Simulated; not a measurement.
Exchange energies: the exact (Fock) value of the Kohn-Sham orbitals and density-functional approximations, as 100 (|E| - |E exact|)/|E exact|, negative where the magnitude is too small. Species: I2+ [Kr] 4d10 5s2 5p3; Mg2+ [Ne]; N6+ 1s1; Ra [Rn] 7s2. Method: non-relativistic Kohn-Sham, exchange-only B88, spin-polarised, spherical densities, point nucleus; computed with a radial shooting solver on a logarithmic mesh with Libxc functionals. Every spin shell is full or empty, so the densities are truly spherical. Functionals are evaluated on that one density, not self-consistently.

\begin{tabular}{lrrrr}
functional & I2+ & Mg2+ & N6+ & Ra \\ \hline
exact (hartree) & -173.355 & -15.6267 & -2.18274 & -401.264 \\
LDA & -4.76 & -8.66 & -14.20 & -3.69 \\
PBEsol & -2.23 & -3.70 & -6.29 & -1.77 \\
PW91 & -0.02 & -0.12 & -1.74 & +0.01 \\
WC & -0.85 & -1.72 & -4.00 & -0.63 \\
SOGGA & -2.25 & -3.76 & -6.52 & -1.78 \\
B86b & -0.02 & +0.14 & -1.09 & -0.04 \\
revTPSS & -0.93 & -0.20 & +0.02 & -0.93 \\
MS2 & -0.61 & +0.28 & +0.04 & -0.71 \\
Tao-Mo & -0.83 & +0.10 & +0.04 & -0.87 \\
TASK & -2.21 & -2.50 & +0.03 & -1.80 \\
MVS & +0.06 & -0.04 & +0.03 & +0.02 \\
\end{tabular}

Cost: 4 timed runs behind this needed 0.08 to 0.42 s of wall time each, on one thread (processor not recorded).
